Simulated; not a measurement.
All-electron atom: Cr4+ in [Ne] 3s2 3p5 3d2 4p1 (not the ground configuration). All-electron calculation, scalar-relativistic Kohn-Sham, PW91, spin-polarised, spherical densities, point nucleus; open shells are filled with parallel spins first. Program: a radial shooting solver on a logarithmic mesh with Libxc functionals.

Radial electron density D(r) = 4 pi r^2 rho(r):

r (bohr),D(r) (e/bohr),spin D(r)
0.008711,6.197,-0.000229
0.01134,9.186,-0.000139
0.01465,12.98,0.000310
0.01908,17.68,0.00178
0.02465,22.47,0.00558
0.03209,26.65,0.0150
0.04146,28.69,0.0350
0.05398,27.85,0.0762
0.06973,24.82,0.147
0.09007,22.17,0.253
0.1173,23.04,0.383
0.1515,27.61,0.478
0.1973,31.39,0.484
0.2548,28.41,0.456
0.3318,18.95,0.686
0.4286,11.21,1.50
0.5582,10.24,2.81
0.721,11.98,3.57
0.9314,10.13,3.06
1.213,5.293,1.79
1.567,1.989,0.990
2.04,0.8738,0.732
2.635,0.4943,0.485
3.431,0.1668,0.167
4.432,0.02677,0.0268
5.771,0.001267,0.00127

D(r) has 3 maxima, at r = 0.0438, 0.204, 0.744 bohr, and minima at 0.0984, 0.503 bohr, inside which lie 2.13, 10.54 electrons.

Cost: the calculation behind this needed 0.2 s of wall time on one thread (processor not recorded).
